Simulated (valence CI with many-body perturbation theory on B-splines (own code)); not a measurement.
# Ra⁶⁺: electric-dipole lines

Level of theory: relativistic CI+MBPT: four valence electrons over a frozen Dirac-Fock core [Xe] 4f14 5d10, radial functions for each j: 11 s, 11 p, 9 d, 7 f, 5 g, 2 h, 1 i, with the one-electron correlation potential Σ1, the two-electron term Σ2, the three-electron term Σ3, Breit, model QED; selected CI, second order for the rest, scaled by the run's own slope (own B-spline code, finite nucleus).

With an open or low-lying f shell, different configurations can be misplaced against each other by up to about 5,000 cm⁻¹. No measured spectrum was set against this ion. As an estimate, levels hold to about 250 cm⁻¹ or 0.2 % of their energy and the worst to 1 %, as in measured heavy ions of charge 2 to 7; those with d or f electrons hold less well. Core correlation moves these levels by up to 16000 cm⁻¹, and in measured spectra 5 to 20 % of such shifts remained as error; rates that hang on mixing are uncertain with them. The list stops below the first excitations out of the core.

Lines 151 to 200 of 240 in falling wavelength, among levels below 368340 cm⁻¹, chosen from the strongest by gf and those to the six lowest levels. Wavelengths and rates use the calculated energies, so an error of 500 cm⁻¹ moves a line at 67.48 nm by 0.34 % and its rate by three times that or more. Electric multipoles are in the length gauge, E1 and E2 with the static RPA response of the core. Weak lines are less certain than strong ones. Lines between different terms over intervals too small for the method are left out, as are lines whose strength nearly cancels. The highest levels of a list are the least certain.

Levels are named by their leading jj configuration (3d3/2^4 stands for four electrons in 3d with j = 3/2), which in mixed levels can hold well under half, so a name can repeat and another be missing. Letters in brackets count levels of one name in rising energy.

| λ vac (nm) | Upper | Lower | A (s⁻¹) | S (a.u.) with core polarisation | S without |
| --- | --- | --- | --- | --- | --- |
| 67.48 | (6s 6p1/2 6p3/2^2) J=1 [b] | (6s^2 6p3/2^2) J=2 | 4.95e+08 | 2.25e-01 | 3.35e-01 |
| 66.26 | (6s^2 6p1/2 7p1/2) J=1 | (6s 6p1/2^2 6p3/2) J=2 | 1.08e+07 | 4.66e-03 | 4.37e-03 |
| 65.21 | (6s^2 6p1/2 7p3/2) J=1 | (6s 6p1/2^2 6p3/2) J=1 | 9.94e+07 | 4.08e-02 | 4.02e-02 |
| 64.02 | (5f5/2 6s 6p1/2 6p3/2) J=4 | (5f7/2 6s^2 6p1/2) J=4 | 5.12e+07 | 5.97e-02 | 8.65e-02 |
| 63.47 | (6s 6p1/2^2 6d3/2) J=1 | (6s 6p1/2^2 6p3/2) J=1 | 7.53e+08 | 2.85e-01 | 3.76e-01 |
| 63.47 | (5f5/2 6s 6p1/2 6p3/2) J=3 | (5f7/2 6s^2 6p1/2) J=3 | 5.09e+07 | 4.49e-02 | 6.42e-02 |
| 61.29 | (6s 6p1/2 6p3/2^2) J=2 [a] | (6s^2 6p1/2 6p3/2) J=2 | 2.04e+06 | 1.16e-03 | 5.95e-04 |
| 60.91 | (6s^2 6p1/2 7s) J=1 | (6s^2 6p3/2^2) J=2 | 4.48e+06 | 1.50e-03 | 4.36e-03 |
| 60.72 | (5f5/2 6s 6p1/2 6p3/2) J=3 | (5f5/2 6s^2 6p1/2) J=3 | 1.70e+08 | 1.31e-01 | 1.88e-01 |
| 59.93 | (6s^2 6p1/2 6d3/2) J=2 | (6s^2 6p1/2 6p3/2) J=2 | 3.21e+08 | 1.71e-01 | 1.82e-01 |
| 59.88 | (5f5/2 6s 6p1/2 6p3/2) J=2 | (5f5/2 6s^2 6p1/2) J=3 | 9.90e+07 | 5.25e-02 | 7.33e-02 |
| 59.82 | (6s^2 6p3/2 6d3/2) J=1 | (6s^2 6p3/2^2) J=0 | 7.70e+06 | 2.44e-03 | 6.30e-04 |
| 57.76 | (6s^2 6p1/2 6d3/2) J=2 | (6s^2 6p1/2 6p3/2) J=1 | 2.36e+07 | 1.12e-02 | 1.32e-02 |
| 57.62 | (6s^2 6p1/2 7p3/2) J=1 | (6s 6p1/2^2 6p3/2) J=2 | 4.73e+08 | 1.34e-01 | 1.29e-01 |
| 57.49 | (6s 6p1/2 6p3/2^2) J=3 | (6s^2 6p1/2 6p3/2) J=2 | 3.93e+08 | 2.58e-01 | 2.46e-01 |
| 57.35 | (6s^2 6p1/2 7p3/2) J=2 | (6s 6p1/2^2 6p3/2) J=2 | 2.44e+07 | 1.13e-02 | 1.09e-02 |
| 56.92 | (6s^2 6p3/2 6d5/2) J=2 | (6s^2 6p3/2^2) J=2 | 5.12e+08 | 2.33e-01 | 2.12e-01 |
| 56.27 | (6s 6p1/2^2 6d3/2) J=1 | (6s 6p1/2^2 6p3/2) J=2 | 2.84e+08 | 7.48e-02 | 9.72e-02 |
| 55.65 | (6s 6p1/2^2 6d3/2) J=2 | (6s 6p1/2^2 6p3/2) J=2 | 1.16e+09 | 4.95e-01 | 6.05e-01 |
| 54.70 | (6s^2 6p3/2 6d3/2) J=3 | (6s^2 6p3/2^2) J=2 | 1.13e+09 | 6.36e-01 | 8.40e-01 |
| 54.57 | (6s^2 6p3/2 6d3/2) J=1 | (6s^2 6p3/2^2) J=2 | 1.74e+08 | 4.20e-02 | 3.11e-02 |
| 54.46 | (6s^2 6p3/2 6d5/2) J=1 | (6s^2 6p3/2^2) J=0 | 3.96e+09 | 9.48e-01 | 1.20e+00 |
| 54.18 | (6s^2 6p1/2 6d3/2) J=1 | (6s^2 6p1/2 6p3/2) J=2 | 3.17e+08 | 7.46e-02 | 1.09e-01 |
| 52.73 | (6s^2 6p1/2 6d5/2) J=2 | (6s^2 6p1/2 6p3/2) J=2 | 4.39e+07 | 1.59e-02 | 1.07e-02 |
| 52.66 | (6s^2 6p1/2 6d5/2) J=3 | (6s^2 6p1/2 6p3/2) J=2 | 1.05e+10 | 5.32e+00 | 6.86e+00 |
| 52.20 | (6s 6p1/2^2 6d5/2) J=3 | (6s 6p1/2^2 6p3/2) J=2 | 7.80e+09 | 3.84e+00 | 4.74e+00 |
| 51.20 | (6s 6p1/2^2 6p3/2) J=1 | (6s^2 6p1/2^2) J=0 | 4.02e+09 | 7.98e-01 | 1.18e+00 |
| 51.05 | (6s^2 6p1/2 6d5/2) J=2 | (6s^2 6p1/2 6p3/2) J=1 | 1.58e+10 | 5.17e+00 | 6.75e+00 |
| 50.91 | (6s 6p1/2 6p3/2^2) J=0 | (6s^2 6p1/2 6p3/2) J=1 | 2.66e+09 | 1.73e-01 | 2.76e-01 |
| 50.59 | (6s 6p1/2 6p3/2^2) J=1 [a] | (6s^2 6p1/2 6p3/2) J=2 | 1.44e+07 | 2.76e-03 | 9.02e-03 |
| 50.08 | (6s^2 6p3/2 6d5/2) J=1 | (6s^2 6p3/2^2) J=2 | 4.42e+09 | 8.22e-01 | 1.26e+00 |
| 50.05 | (6s^2 6p3/2 6d5/2) J=3 | (6s^2 6p3/2^2) J=2 | 2.46e+10 | 1.07e+01 | 1.35e+01 |
| 49.93 | (5f5/2 6s 6p1/2^2) J=2 | (6s^2 6p3/2^2) J=2 | 2.66e+06 | 8.18e-04 | 1.31e-03 |
| 49.42 | (6s 6p1/2 6p3/2^2) J=2 [b] | (6s^2 6p1/2 6p3/2) J=2 | 1.43e+10 | 4.27e+00 | 6.02e+00 |
| 49.31 | (5f5/2 6s 6p1/2^2) J=3 | (6s^2 6p3/2^2) J=2 | 4.87e+09 | 2.02e+00 | 2.56e+00 |
| 49.11 | (6s 6p3/2^3) J=1 | (6s^2 6p3/2^2) J=0 | 1.68e+10 | 2.95e+00 | 4.06e+00 |
| 49.04 | (6s 6p1/2 6p3/2^2) J=1 [a] | (6s^2 6p1/2 6p3/2) J=1 | 7.26e+09 | 1.27e+00 | 1.83e+00 |
| 48.82 | (6s 6p3/2^3) J=2 | (6s^2 6p3/2^2) J=2 | 2.46e+10 | 7.06e+00 | 9.68e+00 |
| 48.52 | (6s 6p1/2 6p3/2^2) J=1 [b] | (6s^2 6p1/2 6p3/2) J=2 | 9.58e+09 | 1.62e+00 | 2.51e+00 |
| 47.94 | (6s 6p1/2 6p3/2^2) J=2 [b] | (6s^2 6p1/2 6p3/2) J=1 | 4.23e+09 | 1.15e+00 | 1.47e+00 |
| 47.09 | (6s 6p1/2 6p3/2^2) J=1 [b] | (6s^2 6p1/2 6p3/2) J=1 | 8.89e+09 | 1.37e+00 | 1.87e+00 |
| 46.70 | (6s^2 6p3/2 7s) J=1 | (6s^2 6p3/2^2) J=0 | 1.24e+10 | 1.87e+00 | 2.07e+00 |
| 45.84 | (5f7/2 6s 6p1/2^2) J=3 | (6s^2 6p3/2^2) J=2 | 2.65e+08 | 8.82e-02 | 1.12e-01 |
| 45.51 | (6s 6p3/2^3) J=1 | (6s^2 6p3/2^2) J=2 | 2.01e+10 | 2.80e+00 | 3.86e+00 |
| 45.03 | (6s^2 6p1/2 7s) J=1 | (6s^2 6p1/2 6p3/2) J=2 | 1.89e+10 | 2.55e+00 | 2.76e+00 |
| 44.44 | (6s^2 6p3/2 7s) J=2 | (6s^2 6p3/2^2) J=2 | 1.07e+10 | 2.31e+00 | 2.44e+00 |
| 44.08 | (6s^2 6p1/2 7s) J=0 | (6s^2 6p1/2 6p3/2) J=1 | 1.76e+10 | 7.43e-01 | 7.49e-01 |
| 43.80 | (6s^2 6p1/2 7s) J=1 | (6s^2 6p1/2 6p3/2) J=1 | 7.74e+08 | 9.62e-02 | 6.92e-02 |
| 43.44 | (6s^2 6p3/2 7s) J=1 | (6s^2 6p3/2^2) J=2 | 1.60e+10 | 1.95e+00 | 1.97e+00 |
| 43.29 | (5f5/2 6s 6p1/2 6p3/2) J=1 | (6s^2 6p3/2^2) J=0 | 9.63e+06 | 1.16e-03 | 1.53e-03 |

Time and hardware: the calculation behind this took 7 min of wall time on one thread of Intel Xeon at 2.3 GHz. The host was shared with other jobs, which can slow a run.
